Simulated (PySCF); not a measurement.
C5H6, charge +1, doublet, geometry from GFN2-xTB (a state made from the parent by changing its charge; the spin is typed, not shown lowest), with bond 9-3 at 1.6 times its length. Base run: DF-PBE/6-311G** (PySCF).

PySCF was given this input:
```python
from pyscf import gto, scf, dft

mol = gto.M(
    atom='''
C    -0.987909    0.718684   -0.179883
C     0.340593    1.135880   -0.136586
C     1.219633   -0.029785    0.098999
C     0.258634   -1.150514    0.185226
C    -1.037660   -0.669217    0.015466
H    -1.840432    1.357167   -0.337740
H     0.692089    2.148207   -0.254592
H     1.826716    0.076291    1.007253
H     2.403110   -0.252130   -1.179299
H     0.537003   -2.178223    0.354359
H    -1.934426   -1.264980    0.031330
''',
    basis='6-311g**',
    charge=1,
    spin=1,
    verbose=4,
)

mf = dft.UKS(mol)
mf.xc = 'pbe'
mf = mf.density_fit(auxbasis='def2-universal-jkfit')
mf.kernel()
mf.analyze()
```

Each row names what was changed in the base input (with any setting that the change needs).

```csv
change,ΔE vs base (mEh),SCF cycles,<S^2>,outcome
base,0.000,12,0.757,converged
diis_space = 2,-,50,-,not converged
diis_space = 4,0.000,14,0.757,converged
conv_tol_grad = 1e-7,0.000,19,0.757,converged
conv_tol = 1e-4,0.011,6,0.757,converged
level_shift = 0.5 (with mf.max_cycle = 100),0.000,24,0.757,converged
conv_tol = 1e-7,0.000,9,0.757,converged
level_shift = 1.0 (with mf.max_cycle = 100),0.000,42,0.757,converged
init_guess = huckel,0.000,17,0.757,converged
diis = off (with mf.max_cycle = 100),-,100,-,not converged
conv_tol = 1e-11,0.000,16,0.757,converged
init_guess = 1e,0.000,21,0.757,converged
level_shift = 0.1 (with mf.max_cycle = 100),0.000,15,0.757,converged
```

Open shells are given as the SCF converged; they aren't shown to be the lowest states, and a large step between rows can be another state.
